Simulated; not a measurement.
Born–Oppenheimer molecular dynamics of FH7O2Si2 (12 atoms, charge 0, multiplicity 1). It starts at the highest image of a converged band, a first-order saddle point between two minima.

Theory: RKS PBE0-D4/def2-SVP.

```
ensemble                      : NVE (velocity Verlet)
time step                     : 0.5 fs
steps asked                   : 200
starting velocities drawn for : 100 K
seed                          : 3102
```

Frames 2.5 fs apart, positions in Å, forces in eV/Å.

Velocities at 55.0 fs (Å/ps):

```
Si -3.23 1.25 -2.30
F -5.85 1.56 -2.76
H -10.21 -2.16 -0.71
H -5.58 8.18 -5.27
O 3.85 -5.38 -0.05
H 5.62 -7.92 12.91
O 3.73 -4.11 5.78
Si 2.90 2.91 -0.13
H -5.49 -15.88 0.90
H 10.47 5.50 0.44
H 2.62 6.21 9.52
H 1.56 11.54 10.91
```

```xyz
12
Properties=species:S:1:pos:R:3:forces:R:3 time_fs=55.0 energy_less_start_eV=-0.122 T=194
Si -1.369 0.213 -0.500 0.49 1.39 0.08
F -1.652 -1.283 -1.117 -0.37 -0.96 -0.52
H -1.338 0.943 -1.833 -0.09 -0.41 0.38
H -2.493 0.198 0.464 -0.30 0.04 0.07
O -0.470 1.493 0.262 0.24 -0.13 -0.06
H 0.177 -1.761 -0.152 -0.22 0.11 -0.04
O 0.211 -0.840 0.152 -0.10 -0.20 -0.32
Si 1.780 -0.214 0.408 0.22 0.59 0.25
H -0.689 1.658 1.185 0.01 -0.13 -0.04
H 1.798 0.498 1.694 0.05 0.16 0.20
H 2.507 -1.486 0.569 0.36 -0.25 -0.07
H 2.367 0.603 -0.700 -0.30 -0.20 0.07
12
Properties=species:S:1:pos:R:3:forces:R:3 time_fs=57.5 energy_less_start_eV=-0.147 T=214
Si -1.377 0.217 -0.506 0.32 1.02 0.30
F -1.667 -1.280 -1.125 -0.22 -0.82 -0.34
H -1.365 0.927 -1.825 -0.03 -0.18 0.09
H -2.515 0.219 0.453 -0.17 0.03 0.01
O -0.460 1.479 0.262 0.15 -0.15 0.00
H 0.185 -1.777 -0.121 -0.17 0.10 -0.04
O 0.220 -0.851 0.166 -0.17 -0.13 -0.39
Si 1.787 -0.206 0.408 0.10 0.40 0.74
H -0.702 1.615 1.185 0.08 -0.07 -0.07
H 1.825 0.516 1.700 -0.01 0.06 0.05
H 2.525 -1.478 0.590 0.31 -0.13 -0.15
H 2.363 0.627 -0.673 -0.20 -0.11 -0.20
12
Properties=species:S:1:pos:R:3:forces:R:3 time_fs=60.0 energy_less_start_eV=-0.154 T=219
Si -1.383 0.224 -0.511 0.01 0.42 0.68
F -1.683 -1.280 -1.134 -0.05 -0.58 -0.10
H -1.395 0.900 -1.813 0.03 0.17 -0.37
H -2.546 0.242 0.442 0.08 0.02 -0.12
O -0.449 1.465 0.261 0.10 -0.17 -0.08
H 0.183 -1.788 -0.092 -0.11 -0.10 -0.10
O 0.228 -0.862 0.178 -0.18 0.14 -0.35
Si 1.795 -0.197 0.410 0.07 -0.04 1.17
H -0.710 1.568 1.182 0.10 0.02 0.06
H 1.851 0.537 1.708 -0.07 -0.08 -0.13
H 2.560 -1.476 0.602 0.11 0.19 -0.22
H 2.347 0.644 -0.658 -0.09 0.01 -0.43
12
Properties=species:S:1:pos:R:3:forces:R:3 time_fs=62.5 energy_less_start_eV=-0.153 T=218
Si -1.390 0.231 -0.514 -0.20 -0.05 0.57
F -1.699 -1.282 -1.143 0.12 -0.28 0.16
H -1.423 0.883 -1.820 0.08 0.32 -0.45
H -2.574 0.266 0.424 0.22 0.00 -0.15
O -0.438 1.450 0.261 0.02 -0.15 -0.02
H 0.174 -1.803 -0.069 -0.02 0.01 -0.07
O 0.236 -0.872 0.189 -0.18 0.10 -0.36
Si 1.802 -0.189 0.414 0.06 -0.27 1.07
H -0.712 1.521 1.182 0.15 0.09 0.05
H 1.873 0.554 1.710 -0.11 -0.12 -0.16
H 2.603 -1.464 0.602 -0.05 0.38 -0.25
H 2.325 0.660 -0.667 -0.10 -0.04 -0.38
12
Properties=species:S:1:pos:R:3:forces:R:3 time_fs=65.0 energy_less_start_eV=-0.165 T=228
Si -1.397 0.239 -0.517 -0.22 -0.26 -0.19
F -1.715 -1.285 -1.151 0.27 0.03 0.38
H -1.446 0.884 -1.852 0.14 0.18 0.00
H -2.589 0.290 0.398 0.16 -0.01 -0.04
O -0.427 1.434 0.260 -0.06 -0.08 0.11
H 0.165 -1.818 -0.050 0.08 0.15 -0.03
O 0.243 -0.883 0.199 -0.17 0.00 -0.34
Si 1.810 -0.181 0.420 -0.06 -0.19 0.43
H -0.705 1.480 1.184 0.20 0.14 -0.03
H 1.889 0.565 1.703 -0.12 -0.03 -0.01
H 2.643 -1.430 0.587 -0.04 0.28 -0.20
H 2.296 0.673 -0.698 -0.18 -0.21 -0.08
12
Properties=species:S:1:pos:R:3:forces:R:3 time_fs=67.5 energy_less_start_eV=-0.151 T=217
Si -1.405 0.246 -0.520 -0.10 -0.38 -0.98
F -1.730 -1.288 -1.159 0.39 0.33 0.56
H -1.461 0.894 -1.885 0.19 -0.01 0.46
H -2.595 0.314 0.371 -0.03 -0.01 0.15
O -0.416 1.419 0.260 -0.07 -0.02 0.05
H 0.160 -1.825 -0.034 0.12 -0.04 -0.08
O 0.250 -0.893 0.207 -0.08 0.20 -0.22
Si 1.818 -0.173 0.427 -0.39 0.01 -0.27
H -0.686 1.448 1.185 0.17 0.17 0.05
H 1.899 0.574 1.696 -0.11 0.08 0.18
H 2.681 -1.381 0.560 0.09 -0.04 -0.10
H 2.257 0.675 -0.733 -0.20 -0.29 0.19
12
Properties=species:S:1:pos:R:3:forces:R:3 time_fs=70.0 energy_less_start_eV=-0.133 T=203
Si -1.413 0.252 -0.524 0.00 -0.54 -1.19
F -1.743 -1.290 -1.164 0.48 0.56 0.67
H -1.465 0.906 -1.891 0.19 -0.05 0.52
H -2.602 0.337 0.352 -0.14 -0.02 0.24
O -0.406 1.403 0.260 -0.07 0.05 0.00
H 0.162 -1.834 -0.021 0.15 -0.11 -0.09
O 0.256 -0.902 0.215 0.03 0.24 -0.12
Si 1.825 -0.165 0.434 -0.76 0.06 -0.56
H -0.657 1.424 1.190 0.13 0.16 0.10
H 1.901 0.587 1.698 -0.09 0.08 0.19
H 2.724 -1.333 0.528 0.18 -0.26 0.01
H 2.207 0.660 -0.758 -0.11 -0.17 0.23
12
Properties=species:S:1:pos:R:3:forces:R:3 time_fs=72.5 energy_less_start_eV=-0.130 T=201
Si -1.421 0.257 -0.532 -0.06 -0.75 -0.68
F -1.755 -1.290 -1.167 0.53 0.71 0.73
H -1.457 0.915 -1.869 0.16 0.08 0.13
H -2.616 0.358 0.346 -0.04 -0.05 0.14
O -0.395 1.387 0.260 -0.11 0.12 0.11
H 0.174 -1.847 -0.014 0.19 0.10 -0.01
O 0.262 -0.911 0.222 0.13 -0.04 -0.10
Si 1.830 -0.157 0.440 -0.94 -0.17 -0.42
H -0.620 1.410 1.199 0.10 0.11 -0.04
H 1.899 0.605 1.711 -0.06 -0.04 0.00
H 2.778 -1.300 0.496 0.05 -0.18 0.09
H 2.150 0.636 -0.770 0.04 0.10 0.05
12
Properties=species:S:1:pos:R:3:forces:R:3 time_fs=75.0 energy_less_start_eV=-0.100 T=177
Si -1.429 0.261 -0.540 -0.15 -0.88 0.12
F -1.766 -1.287 -1.169 0.55 0.80 0.72
H -1.440 0.930 -1.839 0.11 0.25 -0.40
H -2.633 0.376 0.348 0.15 -0.08 -0.04
O -0.385 1.372 0.261 -0.12 0.16 0.08
H 0.196 -1.856 -0.007 0.17 0.05 0.00
O 0.269 -0.920 0.229 0.25 -0.10 -0.04
Si 1.834 -0.150 0.444 -0.91 -0.48 -0.26
H -0.577 1.403 1.206 0.03 0.05 -0.06
H 1.893 0.620 1.724 -0.02 -0.15 -0.17
H 2.833 -1.276 0.470 -0.23 0.06 0.16
H 2.096 0.618 -0.780 0.18 0.31 -0.11
12
Properties=species:S:1:pos:R:3:forces:R:3 time_fs=77.5 energy_less_start_eV=-0.073 T=157
Si -1.438 0.262 -0.549 -0.09 -0.68 0.45
F -1.774 -1.282 -1.168 0.55 0.81 0.65
H -1.416 0.958 -1.832 0.06 0.18 -0.46
H -2.642 0.389 0.348 0.21 -0.10 -0.15
O -0.376 1.357 0.261 -0.14 0.16 -0.10
H 0.229 -1.863 -0.001 0.12 -0.14 -0.03
O 0.277 -0.929 0.235 0.37 -0.03 0.05
Si 1.835 -0.143 0.448 -0.86 -0.54 -0.49
H -0.533 1.398 1.210 -0.08 0.00 0.04
H 1.885 0.627 1.727 0.01 -0.15 -0.17
H 2.876 -1.250 0.453 -0.39 0.18 0.20
H 2.053 0.616 -0.795 0.24 0.30 -0.01
12
Properties=species:S:1:pos:R:3:forces:R:3 time_fs=80.0 energy_less_start_eV=-0.069 T=154
Si -1.446 0.262 -0.557 0.20 -0.15 0.18
F -1.781 -1.275 -1.164 0.53 0.72 0.54
H -1.389 0.996 -1.849 -0.02 -0.15 -0.02
H -2.639 0.397 0.341 0.07 -0.07 -0.10
O -0.367 1.343 0.262 -0.20 0.15 -0.11
H 0.269 -1.875 0.003 0.08 0.01 0.01
O 0.286 -0.939 0.242 0.44 -0.29 0.04
Si 1.835 -0.138 0.451 -0.92 -0.31 -0.97
H -0.493 1.394 1.216 -0.15 -0.06 -0.03
H 1.878 0.626 1.722 0.03 -0.03 0.01
H 2.896 -1.214 0.449 -0.32 0.05 0.20
H 2.023 0.632 -0.810 0.25 0.15 0.25
12
Properties=species:S:1:pos:R:3:forces:R:3 time_fs=82.5 energy_less_start_eV=-0.057 T=144
Si -1.454 0.262 -0.564 0.60 0.39 -0.11
F -1.786 -1.266 -1.160 0.49 0.52 0.40
H -1.363 1.025 -1.867 -0.10 -0.43 0.34
H -2.631 0.401 0.327 -0.16 -0.02 0.03
O -0.359 1.330 0.262 -0.28 0.11 -0.10
H 0.314 -1.888 0.008 0.02 0.12 0.05
O 0.297 -0.949 0.249 0.49 -0.51 -0.01
Si 1.832 -0.133 0.452 -1.08 0.04 -1.22
H -0.462 1.386 1.219 -0.19 -0.10 -0.10
H 1.873 0.623 1.716 0.03 0.08 0.17
H 2.897 -1.176 0.456 -0.07 -0.23 0.17
H 2.008 0.657 -0.810 0.26 0.02 0.38
```

Of the whole run (100 fs, mean temperature of the second half 194 K): The conserved energy stayed within 0.029 meV per atom of its start (net change 0.017 meV per atom), so the integration is sound. The kinetic energy rose, since the run started high on the potential surface and went downhill. It ends in pieces (FH3OSi + H4OSi), so much of that is their flight and rotation, not heat. A run of 0.1 ps of so small a system gives no equilibrium averages. The orbitals stay closed-shell, which can raise the energy where a bond breaks towards radicals; this wasn't checked here.

Run time: 7.6 min on 2 threads of Intel(R) Xeon(R) 6975P-C (Granite Rapids) (shared host), peak memory 0.27 GiB.
